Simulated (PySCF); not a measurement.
Compound: C6H7FO.
SMILES: `C(c1oc(F)cc1)C`

Computed, not measured: TDDFT wB97X-D/def2-SVPD, vertical, gas phase, core orbitals frozen in the response (PySCF 2.14.0, density-fitted response routines). One conformer (not necessarily the lowest) at the GFN2-xTB geometry, without solvent, vibrations or thermal averaging. Torsions of this conformer, `[CH3:1][CH2:2][c:3]1[cH:4][cH:5][c:6]([F:7])[o:8]1`: C1–C2–C3–C4 94°.

Computed states:

| state | E (eV) | f |
| --- | --- | --- |
| S1 | 6.14 | 0.233 |
| S2 | 6.32 | 0.0033 |
| S3 | 7.00 | 0.018 |
| S4 | 7.11 | 0.015 |
| S5 | 7.49 | 0.0055 |
| S6 | 7.78 | 0.017 |
| S7 | 8.12 | 0.033 |
| S8 | 8.27 | 0.059 |

Broadening: Gaussians 0.4 eV wide at half height, area fixed by f = 4.319×10⁻⁹ ∫ε dν̃. The width is an assumption, not a result. The curve ends short of the highest state used, and states not computed would add to its high-energy end.

(1) What does the envelope look like, and where are its maxima?

(2) Coming from long wavelengths, where does ε first pass 100 L mol⁻¹ cm⁻¹?

(3) On this curve, what absorbance would a 10⁻³ mol/L sample give at 222 nm over a 1 cm path?

## Answers

(1) 
```json
{"λ (nm)": "161.7", "ε (L mol⁻¹ cm⁻¹)": "1202"}
{"λ (nm)": "162.9", "ε (L mol⁻¹ cm⁻¹)": "1018"}
{"λ (nm)": "164.0", "ε (L mol⁻¹ cm⁻¹)": "871"}
{"λ (nm)": "165.1", "ε (L mol⁻¹ cm⁻¹)": "760"}
{"λ (nm)": "166.2", "ε (L mol⁻¹ cm⁻¹)": "700"}
{"λ (nm)": "167.4", "ε (L mol⁻¹ cm⁻¹)": "707"}
{"λ (nm)": "168.5", "ε (L mol⁻¹ cm⁻¹)": "790"}
{"λ (nm)": "169.6", "ε (L mol⁻¹ cm⁻¹)": "952"}
{"λ (nm)": "170.8", "ε (L mol⁻¹ cm⁻¹)": "1206"}
{"λ (nm)": "171.9", "ε (L mol⁻¹ cm⁻¹)": "1481"}
{"λ (nm)": "173.0", "ε (L mol⁻¹ cm⁻¹)": "1752"}
{"λ (nm)": "174.2", "ε (L mol⁻¹ cm⁻¹)": "1986"}
{"λ (nm)": "175.3", "ε (L mol⁻¹ cm⁻¹)": "2100"}
{"λ (nm)": "176.4", "ε (L mol⁻¹ cm⁻¹)": "2095"}
{"λ (nm)": "177.6", "ε (L mol⁻¹ cm⁻¹)": "1955"}
{"λ (nm)": "178.7", "ε (L mol⁻¹ cm⁻¹)": "1729"}
{"λ (nm)": "179.8", "ε (L mol⁻¹ cm⁻¹)": "1448"}
{"λ (nm)": "180.9", "ε (L mol⁻¹ cm⁻¹)": "1150"}
{"λ (nm)": "182.1", "ε (L mol⁻¹ cm⁻¹)": "848"}
{"λ (nm)": "183.2", "ε (L mol⁻¹ cm⁻¹)": "620"}
{"λ (nm)": "184.3", "ε (L mol⁻¹ cm⁻¹)": "455"}
{"λ (nm)": "185.5", "ε (L mol⁻¹ cm⁻¹)": "363"}
{"λ (nm)": "186.6", "ε (L mol⁻¹ cm⁻¹)": "375"}
{"λ (nm)": "187.7", "ε (L mol⁻¹ cm⁻¹)": "501"}
{"λ (nm)": "188.9", "ε (L mol⁻¹ cm⁻¹)": "809"}
{"λ (nm)": "190.0", "ε (L mol⁻¹ cm⁻¹)": "1296"}
{"λ (nm)": "191.1", "ε (L mol⁻¹ cm⁻¹)": "2028"}
{"λ (nm)": "192.2", "ε (L mol⁻¹ cm⁻¹)": "3049"}
{"λ (nm)": "193.4", "ε (L mol⁻¹ cm⁻¹)": "4514"}
{"λ (nm)": "194.5", "ε (L mol⁻¹ cm⁻¹)": "6159"}
{"λ (nm)": "195.6", "ε (L mol⁻¹ cm⁻¹)": "8026"}
{"λ (nm)": "196.8", "ε (L mol⁻¹ cm⁻¹)": "10174"}
{"λ (nm)": "197.9", "ε (L mol⁻¹ cm⁻¹)": "12075"}
{"λ (nm)": "199.0", "ε (L mol⁻¹ cm⁻¹)": "13731"}
{"λ (nm)": "200.2", "ε (L mol⁻¹ cm⁻¹)": "15066"}
{"λ (nm)": "201.3", "ε (L mol⁻¹ cm⁻¹)": "15726"}
{"λ (nm)": "202.4", "ε (L mol⁻¹ cm⁻¹)": "15786"}
{"λ (nm)": "203.5", "ε (L mol⁻¹ cm⁻¹)": "15256"}
{"λ (nm)": "204.7", "ε (L mol⁻¹ cm⁻¹)": "14095"}
{"λ (nm)": "205.8", "ε (L mol⁻¹ cm⁻¹)": "12631"}
{"λ (nm)": "206.9", "ε (L mol⁻¹ cm⁻¹)": "10935"}
{"λ (nm)": "208.1", "ε (L mol⁻¹ cm⁻¹)": "8996"}
{"λ (nm)": "209.2", "ε (L mol⁻¹ cm⁻¹)": "7273"}
{"λ (nm)": "210.3", "ε (L mol⁻¹ cm⁻¹)": "5699"}
{"λ (nm)": "211.5", "ε (L mol⁻¹ cm⁻¹)": "4220"}
{"λ (nm)": "212.6", "ε (L mol⁻¹ cm⁻¹)": "3108"}
{"λ (nm)": "213.7", "ε (L mol⁻¹ cm⁻¹)": "2226"}
{"λ (nm)": "214.8", "ε (L mol⁻¹ cm⁻¹)": "1551"}
{"λ (nm)": "216.0", "ε (L mol⁻¹ cm⁻¹)": "1014"}
{"λ (nm)": "217.1", "ε (L mol⁻¹ cm⁻¹)": "669"}
{"λ (nm)": "218.2", "ε (L mol⁻¹ cm⁻¹)": "431"}
{"λ (nm)": "219.4", "ε (L mol⁻¹ cm⁻¹)": "259"}
{"λ (nm)": "220.5", "ε (L mol⁻¹ cm⁻¹)": "159"}
{"λ (nm)": "221.6", "ε (L mol⁻¹ cm⁻¹)": "95"}
{"λ (nm)": "222.8", "ε (L mol⁻¹ cm⁻¹)": "53"}
{"λ (nm)": "223.9", "ε (L mol⁻¹ cm⁻¹)": "31"}
```

Maxima: 202 nm (6.14 eV), ε about 16000, made up of S1 (99%); 176 nm (7.05 eV), ε about 2100, made up of S3 (54%) and S4 (46%) (ε in L mol⁻¹ cm⁻¹; maxima over ε = 5, shares over 10%). At its high-energy end, 7.67 eV, the curve is still rising (ε about 1200, from S5 and S6).

(2) At about 221 nm (5.60 eV), 0.54 eV below S1.

(3) 222 nm is 5.585 eV, where ε is about 79 L mol⁻¹ cm⁻¹, so A = ε c l ≈ 0.079 (Beer–Lambert, with the gas-phase spectrum and the assumed width).

Hardware: Intel Xeon at 2.70 GHz, one thread, no GPU, shared host with 64 logical CPUs at a one-minute load of 49. Cost: 96 s of wall time (grids of density and orbitals included), 0.92 GiB resident at most.
